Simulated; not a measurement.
CH5AlBN (`[NH2][Al]1[BH][CH2]1`) at its PBE0-D4/def2-TZVP geometry, where that method's forces vanish. Total charge 0; spin multiplicity 1.

```xyz
9

N    -0.2782   -1.9375    0.6682
Al   -0.4629   -0.5694   -0.4319
B    -0.3188    1.2103   -1.2426
C     0.4935    1.3094   -0.0295
H    -0.4757   -2.8913    0.4119
H     0.0031   -1.8897    1.6342
H    -0.7600    2.0313   -1.9745
H     0.9374    0.4903    0.5723
H     0.8616    2.2464    0.3919
```

(1) What forces (eV/Å) does B3LYP-D4/def2-TZVPP give on these atoms? (An estimate is asked.)

Results:

(1) The calculation gave: 
```
N1   0.002 -0.030  0.026
Al2 -0.101 -0.071 -0.116
B3   0.006  0.109  0.000
C4   0.105  0.081  0.074
H5   0.002 -0.021  0.021
H6   0.006 -0.026  0.017
H7   0.046 -0.105  0.080
H8  -0.043  0.112 -0.068
H9  -0.025 -0.049 -0.033
```

B3LYP here is the variant with VWN-RPA as its local correlation; programs differ in this.

Wall-clock times of runs on this molecule (9 atoms): PBE0-D4/def2-TZVPP single point, 2.6 s; PBE0-D4/def2-TZVP vibrational analysis, 98 s. They ran on 2 threads of Arm Neoverse V2. The hosts were shared, and the program was a development build.
